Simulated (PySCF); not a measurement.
A geometry optimisation on Cu(CO)I (`[O+]#[C-]->[Cu][I]`).

Computed with PBE0-D3(BJ)/def2-SVP geometry optimisation, gas phase, def2 core potentials past Kr (PySCF 2.14.0). Start geometry: GFN2-xTB. The input is one job of a driver script: a line of settings, then coordinates in Å.

Input:
```
{"job": {"xc": "PBE0", "basis": "def2-SVP", "d3": "d3bj", "grid": 1, "maxiter": 40, "kind": "geom"}, "charge": 0, "multiplicity": 1}
Cu    -0.015790     0.012820    -0.575630
C     -0.006950     0.006690     1.214170
O      0.024800    -0.021100     2.350210
I     -0.002060     0.001600    -2.988750
```

Output:
```
step   0  E = -2050.94836656  max force = 0.027384
step   1  E = -2050.94888111  max force = 0.007487
step   2  E = -2050.94897590  max force = 0.001269
step   3  E = -2050.94898553  max force = 0.000439
step   4  E = -2050.94898801  max force = 0.000193
optimisation converged
```

Energies in Eh; «max force» is the largest Cartesian gradient component in Eh/bohr.

Problem. Give the first gradient maximum in eV/Å.

Solution. With 1 Eh/bohr = 51.422 eV/Å, 1.408 eV/Å.

Problem. How much energy does the optimisation release, in eV?

Solution. E(step 0) − E(last step) = 0.000621 Eh, which is 0.017 eV.

Summary of the converged run: final energy -2050.94899 Eh after 4 steps; dipole 4.91 D.

Problem. Give the final coordinates.

Solution. 0.017 Å rms from the input after alignment:
```
atom  x, y, z in Å
Cu1   -0.0113    0.0095   -0.5996
C2     0.0004   -0.0001    1.2300
O3     0.0172   -0.0144    2.3589
I4    -0.0063    0.0051   -2.9893
```

Problem. How long does this job take on an Arm Neoverse V1 with one thread, on a shared host?

Solution. About 19 s.
Labels such as C1 count atoms from 1, the log's own numbers from 0.
